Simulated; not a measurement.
All-electron atom: Fm+ in [Rn] 5f12 7s1. Calculated with a radial shooting solver on a logarithmic mesh with Libxc functionals: Dirac Kohn-Sham, LDA (Slater exchange, Perdew-Wang correlation), spin-unpolarised, spherical densities, point nucleus; open shells are shared between the two j in proportion to 2j + 1.

Radial electron density D(r) = 4 pi r^2 rho(r):

r (bohr),D(r) (e/bohr)
0.0005871,19.69
0.0008085,29.15
0.001105,42.05
0.001521,59.84
0.002095,82.51
0.002862,108.2
0.003941,135.0
0.005428,156.0
0.007415,163.8
0.01021,156.3
0.01406,143.1
0.01921,146.0
0.02646,174.6
0.03643,197.5
0.04977,179.1
0.06854,161.8
0.09439,191.0
0.129,175.8
0.1776,127.7
0.2446,145.7
0.3341,109.5
0.4601,55.90
0.6336,50.09
0.8726,33.58
1.192,18.89
1.642,9.051
2.261,2.964
3.089,0.8594
4.253,0.2608
5.858,0.04708
8.002,0.003024

D(r) has 4 maxima, at r = 0.00741, 0.0370, 0.105, 0.255 bohr, and minima at 0.0160, 0.0653, 0.183 bohr, inside which lie 2.12, 10.78, 30.26 electrons.

The run behind this needed 0.21 s on one thread of Arm Neoverse V2. The host was shared with other jobs, which can slow a run.
